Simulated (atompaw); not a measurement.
**Pu (Z = 94) PAW (atompaw): all-electron and pseudo phase curves**

- Element: Pu (Z = 94)
- Generator: atompaw 4.2.0.5
- Type: PAW
- Functional: PBE
- Relativity: scalar-relativistic
- Frozen core: [Rn]
- Valence charge: 8
- Reference configuration: 5f6 6d0 7s2 7p0
- Partial waves: 7s (bound): rc 3.00 bohr; 7s channel at 0.1 Ry: rc 3.00 bohr; 7p (bound, empty): rc 3.00 bohr; 7p channel at 3.2 Ry: rc 3.00 bohr; 6d (bound, empty): rc 3.00 bohr; 6d channel at 0.35 Ry: rc 3.00 bohr; 5f (bound): rc 1.50 bohr; 5f channel at 0.15 Ry: rc 1.50 bohr
- Local potential: troulliermartins scheme with l = 4 at 0.5 Ry, radius 2.30 bohr
- Core correction: smooth core density matched at 2.05 bohr
- Augmentation charge: besselshape compensation charge, radius 2.90 bohr; PAW radius 3.00 bohr; waves and projectors: custom rrkj gramschmidtortho

The phase is arctan(r·u′/u) with u = r·R(r), unwrapped; energies in Ry, scanned from -2 to 5 Ry. A pole is an energy at which the radial function vanishes at the test radius. The pseudo phase is shifted by a multiple of π to meet the all-electron one at the reference energy, and phase errors are pseudo minus all-electron; the curves can meet again beyond the range given. Levels narrower than the energy grid can be missing from the lists of poles.

| channel | radius (bohr) | reference energy (Ry) | poles, all-electron | poles, pseudo | unbroken range about the reference energy with phases within 0.05 rad | phase error 1 Ry above the reference energy (rad) |
| --- | --- | --- | --- | --- | --- | --- |
| s | 3.01 | -0.28 | 2.40 | 0.54, 2.54 | below 0.5 | -3.133 |
| p | 3.01 | -0.07 | -1.43, 4.21 | 4.02 | -1.0 to 0.7 | -0.128 |
| d | 3.01 | -0.10 | 0.96 | 0.96, 4.85 | below 2.6 | -0.000 |
| f | 3.01 | -0.14 | -0.04, 3.98 | -0.04, 4.00 | the whole range | +0.000 |

Note: ghost states, extra bound levels that the all-electron valence spectrum of the same l lacks: s at -90.1 eV, p at -77.1 eV. A true bound ghost makes a file unfit for plane-wave use.

Phases in the s channel:

```json
{"E (Ry)": "-2.00", "all-electron": "1.302", "pseudo": "1.297"}
{"E (Ry)": "-1.52", "all-electron": "1.242", "pseudo": "1.240"}
{"E (Ry)": "-1.04", "all-electron": "1.139", "pseudo": "1.138"}
{"E (Ry)": "-0.56", "all-electron": "0.910", "pseudo": "0.910"}
{"E (Ry)": "-0.08", "all-electron": "0.190", "pseudo": "0.190"}
{"E (Ry)": "0.40", "all-electron": "-0.899", "pseudo": "-0.902"}
{"E (Ry)": "0.88", "all-electron": "-1.284", "pseudo": "-4.419"}
{"E (Ry)": "1.36", "all-electron": "-1.432", "pseudo": "-4.566"}
{"E (Ry)": "1.84", "all-electron": "-1.511", "pseudo": "-4.644"}
{"E (Ry)": "2.32", "all-electron": "-1.564", "pseudo": "-4.694"}
{"E (Ry)": "2.80", "all-electron": "-1.605", "pseudo": "-4.732"}
{"E (Ry)": "3.28", "all-electron": "-1.643", "pseudo": "-4.766"}
{"E (Ry)": "3.76", "all-electron": "-1.684", "pseudo": "-4.798"}
{"E (Ry)": "4.24", "all-electron": "-1.734", "pseudo": "-4.835"}
{"E (Ry)": "4.72", "all-electron": "-1.808", "pseudo": "-4.881"}
```

The phases are scanned on a grid, which can step over a narrow ghost, so a range of agreement may be shorter than given.

Time and hardware: the atompaw run behind this needed 26 s on one thread (processor not recorded).
